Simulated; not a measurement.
PBE against PBE0 for [ZnH2]+. Each level is taken at its own relaxed geometries (where no basis is named, def2-TZVP; DFT functionals carry a dispersion term only where D3 is named).

The structure compared is the lowest at PBE0 among those that both levels reach and that pass the checks made (modes over 15 cm⁻¹, clear bonding, no singlet with degenerate open orbitals and, where defined, T1 under 0.022 for singlets or 0.03 for open shells and <S²> within 0.1 of the pure value). Its geometry at PBE0:

```xyz
3

Zn     0.0029     0.0004    -0.0029
H      0.3034    -1.6250     0.1070
H     -0.3063     1.6245    -0.1039
```
Charge +1, spin multiplicity 2.

```
quantity                                                PBE  B3LYP (VWN5)   PBE0  PBE − PBE0
----------------------------------------------------  -----  ------------  -----  ----------
mean Zn–H bond of the doublet (Å)                     1.655         1.657  1.656      -0.002
highest mode of the doublet (cm⁻¹)                     1478          1480   1484          -6
harmonic zero-point energy of the doublet (kcal/mol)   3.75          3.91   3.61       +0.14
```

Open shells are unrestricted. Only some starts were tried; other isomers or loose complexes may lie lower. Multiplicity 4 is left out (loose pieces at PBE0). Modes are matched by rank, not by symmetry. The multiplicity alone is fixed; the levels may sit in different spatial states. CCSD(T) was run as well, but none of its ends passes the checks.

PBE0 is itself an approximate functional, so these are differences between two approximations. Differences are taken before rounding.
Like structures have the same bonds, angles within 12° and torsions within 30°; open shells and d-metal species must also agree within 0.045 Å and 12 % in the top mode, and such a diatomic may not be both longer by over 0.015 Å and stiffer by over 3 % at one level, to screen out the grossest mismatches of electronic state.
Bonds are judged by distance (1.2 times the sum of covalent radii, 1.32 for bridging hydrogen, 1.5 where pieces are held stiffly; atoms across a flat four-ring of two O, N, S or halogen bridges, and doubly bridged s-block atoms, are not joined).
